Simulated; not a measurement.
HfCp2Br2 (C10H10Br2Hf), 23 atoms. Hardware: 4 threads of Arm Neoverse V1 on a shared host.

In the def2 sets Hf takes a core potential; there is no spin–orbit coupling.

Question: How many basis functions does each of these runs have, and roughly what does it cost? r2SCAN-D4/def2-SVP, charge 0 triplet at the geometry of the charge 0 singlet, energy, from earlier orbitals; PBE0-D4/def2-SVP, charge 1 doublet at the geometry of the charge 0 singlet, energy; PBE0-D4/def2-SVP, charge 0 singlet, energy, from earlier orbitals; PBE-D4/def2-SVP, charge 0 singlet, relaxation, 5 steps; PBE0-D4/def2-TZVP, charge 0 singlet, energy, from earlier orbitals; PBE-D4/def2-SVP, charge 1 doublet at the geometry of the charge 0 singlet, energy, from earlier orbitals; PBE-D4/def2-SVP, charge -1 doublet at the geometry of the charge 0 singlet, energy, from earlier orbitals; PBE-D4/def2-SVP, charge 0 triplet at the geometry of the charge 0 singlet, energy, from earlier orbitals; r2SCAN-D4/def2-TZVP, charge 0 singlet, energy, from earlier orbitals; PBE0-D4/def2-SVP, charge -1 doublet at the geometry of the charge 0 singlet, energy; PBE0-D4/def2-SVP, charge 0 triplet at the geometry of the charge 0 singlet, energy; PBE-D4/def2-TZVP, charge 0 singlet, energy and forces, from earlier orbitals.

Answer: Other jobs shared the machine, so times can vary by a factor of up to 3. A dash marks memory too small to be measured apart from the calling script's.

```csv
run,functions,fitting or Cholesky vectors,wall time,peak host memory (GiB)
"PBE0-D4/def2-SVP, charge 0 singlet, energy, from earlier orbitals",286,2900,18 s,1.5
"PBE-D4/def2-SVP, charge -1 doublet at the geometry of the charge 0 singlet, energy, from earlier orbitals",286,3164,21 s,–
"PBE-D4/def2-SVP, charge 1 doublet at the geometry of the charge 0 singlet, energy, from earlier orbitals",286,3164,22 s,–
"PBE-D4/def2-TZVP, charge 0 singlet, energy and forces, from earlier orbitals",506,3337,25 s,1.8
"PBE-D4/def2-SVP, charge 0 triplet at the geometry of the charge 0 singlet, energy, from earlier orbitals",286,3164,27 s,–
"PBE-D4/def2-SVP, charge 0 singlet, relaxation, 5 steps",286,3164,39 s,–
"r2SCAN-D4/def2-TZVP, charge 0 singlet, energy, from earlier orbitals",506,3337,40 s,1.9
"PBE0-D4/def2-SVP, charge -1 doublet at the geometry of the charge 0 singlet, energy",286,2900,42 s,2.2
"PBE0-D4/def2-TZVP, charge 0 singlet, energy, from earlier orbitals",506,3496,55 s,4.3
"PBE0-D4/def2-SVP, charge 1 doublet at the geometry of the charge 0 singlet, energy",286,2900,56 s,2.2
"r2SCAN-D4/def2-SVP, charge 0 triplet at the geometry of the charge 0 singlet, energy, from earlier orbitals",286,3164,57 s,1
"PBE0-D4/def2-SVP, charge 0 triplet at the geometry of the charge 0 singlet, energy",286,2900,75 s,2.2
```
